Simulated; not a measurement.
Reactions of C2H6GeO2 (`[OH][Ge]1([OH])[CH2][CH2]1`).

Gas-phase electronic energies from the program, PBE0-D4/def2-TZVP geometries. CCSD(T)/CBS adds triple-zeta CCSD(T) − MP2 to the extrapolated MP2 energy (def2 sets, frozen cores). This one scheme is used for every species, atoms too. DFT in def2-TZVPP. No spin–orbit coupling; open shells (•) take unrestricted orbitals. Spin–orbit coupling would lower the free atoms: a little for C, O; clearly for Ge. Bonds to Ge are less sure, by a few kJ/mol each and by 10 to 20 or more in all where they break to atoms, as the def2 sets lack core-valence functions. Scalar relativity is left out up to krypton. One conformer a species, not always the lowest.

```json
{"reaction": "`[OH][Ge]1([OH])[CH2][CH2]1` → 2 C• + Ge• + 6 H• + 2 O•", "CCSD/CBS(def2) (eV)": "41.74", "ωB97X-V (eV)": "42.37", "PBE0-D4 (eV)": "42.20", "CCSD(T)/CBS(def2) (eV)": "42.50"}
{"reaction": "`[OH][Ge]1([OH])[CH2][CH2]1` → `[CH3][GeH2][C](=O)O`", "CCSD/CBS(def2) (eV)": "-0.13", "ωB97X-V (eV)": "-0.34", "PBE0-D4 (eV)": "-0.33", "CCSD(T)/CBS(def2) (eV)": "-0.14"}
{"reaction": "`[OH][Ge]1([OH])[CH2][CH2]1` → `O=C(O)[CH2][GeH3]`", "CCSD/CBS(def2) (eV)": "-0.20", "ωB97X-V (eV)": "-0.41", "PBE0-D4 (eV)": "-0.41", "CCSD(T)/CBS(def2) (eV)": "-0.19"}
{"reaction": "`[OH][Ge]1([OH])[CH2][CH2]1` → `[CH3][GeH2][O]C=O`", "CCSD/CBS(def2) (eV)": "-0.77", "ωB97X-V (eV)": "-0.99", "PBE0-D4 (eV)": "-0.91", "CCSD(T)/CBS(def2) (eV)": "-0.77"}
```

Largest T1 diagnostic: 0.014, for `[CH3][GeH2][O]C=O`.

Wall-clock times of runs on species here (11 atoms): PBE0-D4/def2-TZVPP single point (4 runs), 2.6 to 4 s each; wB97X-V/def2-TZVPP single point (4 runs), 7 to 10 s each; PBE0-D4/def2-TZVP relaxation (4 runs), 31 to 73 s each; PBE0-D4/def2-TZVP vibrational analysis, 3.5 min; CCSD(T)/def2-TZVPP single point (4 runs), 3.7 to 5.6 min each. They ran on 4 threads of Arm Neoverse V1 or Arm Neoverse V2. The hosts were shared with other jobs. The program was a development build.
